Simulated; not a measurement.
Results of a calculation; reference values are marked as such.
All-electron atom: the nobelium ion No75+ in [Ar] 3d9. Code: a radial shooting solver on a logarithmic mesh with Libxc functionals. Model: scalar-relativistic Kohn-Sham, PBE, spin-unpolarised, spherical densities, point nucleus.

Normalised radial functions P(r) = r R(r), r in bohr:

```
   r/bohr * 2s (the largest magnitude, 4.66, reaches the edge; | marks zero)
0.0008839                             |        *
0.0009966                             |        *
 0.001124                             |         *
 0.001257                             |          *
 0.001417                             |          *
 0.001598                             |           *
 0.001787                             |           *
 0.002015                             |            *
 0.002272                             |             *
 0.002541                             |             *
 0.002865                             |              *
  0.00323                             |              *
 0.003613                             |              *
 0.004074                             |              *
 0.004593                             |              *
 0.005138                             |              *
 0.005793                             |             *
 0.006531                             |             *
 0.007306                             |            *
 0.008237                             |          *
 0.009287                             |        *
  0.01039                             |      *
  0.01171                             |   *
  0.01321                             |*
  0.01477                           * |
  0.01665                       *     |
  0.01878                   *         |
    0.021               *             |
  0.02368            *                |
   0.0267        *                    |
  0.02986     *                       |
  0.03367   *                         |
  0.03796  *                          |
  0.04246  *                          |
  0.04788   *                         |
  0.05398     *                       |
  0.06038        *                    |
  0.06808           *                 |
  0.07676               *             |
  0.08585                  *          |
   0.0968                     *       |
   0.1091                        *    |
   0.1221                          *  |
   0.1376                           * |
   0.1552                            *|
   0.1736                             *
   0.1957                             *
   0.2207                             *
   0.2468                             *
   0.2783                             *
   0.3138                             *
   0.3509                             *
   0.3957                             *
   0.4461                             *
    0.499                             *
   0.5626                             *
   0.6344                             *
   0.7096                             *
      0.8                             *
```

2s: eigenvalue -34742 eV, 1 radial node at r = 0.0137 bohr, <r> = 0.0484 bohr, 90 % of the charge inside 0.0761 bohr.

The run behind this took 0.09 s (wall time) on one thread (processor not recorded).
